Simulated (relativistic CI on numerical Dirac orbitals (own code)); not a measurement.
# Electric-dipole transitions in Sg⁸⁰⁺

Calculated at this level of theory: Dirac-Coulomb-Breit CI, separate exchange-only KLI orbitals for each configuration, model QED (radiative potential, 1s self-energy scaled to tabulated hydrogen-like ionisation energies), unscaled Slater integrals (own radial code, finite nucleus).

Configurations in the expansion (outside the closed core [Ne]): 3s2.3p6.3d8, 3s2.3p5.3d9, 3s2.3p4.3d10, 3s.3p6.3d9, 3p6.3d10, 3s.3p5.3d10, 3s2.3p6.3d7.4s, 3s2.3p6.3d7.4p, 3s2.3p4.3d9.4s, 3s2.3p6.3d7.4d, 3s2.3p5.3d8.4s, 3s2.3p6.3d7.4f, 3s2.3p4.3d9.4p, 3s2.3p6.3d6.4s2, 3s2.3p5.3d8.4p, 3s2.3p4.3d9.4d, 3s2.3p6.3d6.4s.4p, 3s.3p5.3d9.4s, 3s2.3p5.3d8.4d, 3s2.3p6.3d6.4s.4d, 3s2.3p6.3d7.5s, 3s2.3p6.3d6.4p2, 3s2.3p5.3d7.4s2, 3s2.3p5.3d8.4f, 3s.3p5.3d9.4p, 3s.3p6.3d8.4s, 3s2.3p6.3d7.5p, 3s2.3p6.3d6.4p.4d, 3s.3p5.3d9.4d, 3s2.3p6.3d7.5d, 3s2.3p5.3d7.4s.4p, 3s2.3p6.3d7.5f, 3s2.3p6.3d7.5g, 3p6.3d9.4s, 3s.3p6.3d8.4p, 3s2.3p4.3d8.4s2. Levels of other configurations are missing.

```tsv
λ vac (Å)	Lower	Upper	A (s⁻¹)	gf	Branching (%)
2.3004	3s2.3p6.3d8 3F_4 [1]	3s2.3p6.3d7.4f 3G°_5 [342]	1.19e+15	1.04e+01	100.0
2.3043	3s2.3p6.3d8 1D_2 [2]	3s2.3p6.3d7.4f 3D°_3 [343]	1.35e+15	7.52e+00	99.0
2.3060	3s2.3p6.3d8 3F_4 [1]	3s2.3p6.3d7.4f 3F°_4 [339]	5.67e+14	4.07e+00	99.9
2.3077	3s2.3p6.3d8 3F_4 [1]	3s2.3p6.3d7.4f 3G°_5 [338]	3.15e+14	2.77e+00	99.9
2.3108	3s2.3p6.3d8 1D_2 [2]	3s2.3p6.3d7.4f 1D°_2 [341]	5.63e+14	2.25e+00	99.9
2.3111	3s2.3p6.3d8 3F_4 [1]	3s2.3p6.3d7.4f 3F°_4 [333]	5.59e+14	4.03e+00	99.9
2.3124	3s2.3p6.3d8 1S_0 [3]	3s2.3p6.3d7.4f 3D°_1 [345]	1.14e+15	2.74e+00	91.9
2.3151	3s2.3p6.3d8 1D_2 [2]	3s2.3p6.3d7.4f 3D°_2 [337]	3.22e+14	1.29e+00	99.8
2.3167	3s2.3p6.3d8 1D_2 [2]	3s2.3p6.3d7.4f 3P°_1 [334]	7.85e+14	1.89e+00	97.8
2.3190	3s2.3p6.3d8 3F_4 [1]	3s2.3p6.3d7.4f 3D°_3 [326]	4.23e+14	2.39e+00	99.7
2.6480	3s2.3p6.3d8 3F_4 [1]	3s2.3p5.3d8.4s 3G°_5 [103]	1.34e+14	1.55e+00	99.3
2.6583	3s2.3p6.3d8 3F_4 [1]	3s2.3p6.3d7.4p 3F°_4 [95]	1.16e+14	1.11e+00	93.6
2.8732	3s2.3p6.3d8 3F_4 [1]	3s2.3p6.3d7.4p 3G°_5 [69]	6.33e+13	8.62e-01	99.8
4.7243	3s2.3p6.3d8 1G_4 [6]	3s2.3p5.3d9 3F°_3 [21]	8.53e+13	2.00e+00	66.4
5.0299	3s2.3p5.3d9 3F°_4 [10]	3s.3p6.3d9 3D_3 [24]	9.05e+13	2.40e+00	65.4
12.039	3s2.3p6.3d7.4p 3F°_4 [34]	3s2.3p5.3d8.4p 3D_3 [159]	2.65e+13	4.03e+00	96.1
12.337	3s2.3p6.3d8 3F_4 [1]	3s2.3p5.3d9 3D°_3 [12]	9.31e+12	1.49e+00	91.5
12.579	3s2.3p6.3d7.4p 3G°_5 [35]	3s2.3p6.3d7.4d 3H_6 [148]	1.67e+13	5.14e+00	99.6
13.451	3s2.3p6.3d7.4s 5F_5 [26]	3s2.3p6.3d7.4p 5G°_6 [93]	9.56e+12	3.37e+00	99.8
13.455	3s2.3p6.3d7.4s 3H_6 [48]	3s2.3p6.3d7.4p 3I°_7 [181]	1.42e+13	5.78e+00	100.0
```

Terms are leading LS components. Brackets give the number of a level in order of energy, since labels repeat. The list gives strong lines, with weight on those to low levels, without lines whose two gauges differ by over a factor of 2.5, among the lowest 400 of 7894 levels, so that lines to higher ones, which can be the strongest, are missing. Levels whose partners in the same complex of configurations lie outside the list can be far off, and so can their lines. Rates are taken at the computed energies, electric ones in the length gauge.

At this charge energies of transitions that change n are usually good to better than 1 %, and those within a shell (Δn = 0) to a few per cent.

LS names give the leading component of a level, which can be under half, so a name can repeat, a term be missing and a line seem to break the LS rules.

Run time: the run behind this took 14 s of wall time on one thread (processor not recorded).
